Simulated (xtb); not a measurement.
xtb input (GFN2-xTB):

```bash
xtb mol.xyz --gfn 2 --ohess tight --chrg 1 --uhf 0
```
mol.xyz:
```
11

C     -1.28721068     0.04878619    -0.02224504
C      0.06318055    -0.59582120    -0.02069656
C      1.20394040     0.18287337    -0.52398122
O      0.99432209     0.00457572     0.83444820
H     -1.91915504    -0.39395446     0.86072855
H     -1.83320646    -0.13130267    -0.94314923
H     -1.29470545     1.17111337     0.15605384
H      0.01465323    -1.64730267    -0.13558240
H      1.09971423     1.21941911    -0.92456166
H      2.03109521    -0.38599526    -1.02597143
H      0.99156094     0.54133301     1.67448395
```

End of the output:

```
           -------------------------------------------------
          | TOTAL ENERGY              -13.558074141477 Eh   |
          | TOTAL ENTHALPY            -13.457553992093 Eh   |
          | TOTAL FREE ENERGY         -13.489660897903 Eh   |
          | GRADIENT NORM               0.000293090030 Eh/α |
          | HOMO-LUMO GAP               7.868349183040 eV   |
           -------------------------------------------------

------------------------------------------------------------------------
------------------------------------------------------------------------
 total:
 SCF:
 ANC optimizer:
 analytical hessian:
Note: The following floating-point exceptions are signalling: IEEE_UNDERFLOW_FLAG IEEE_DENORMAL
normal termination of xtb
```
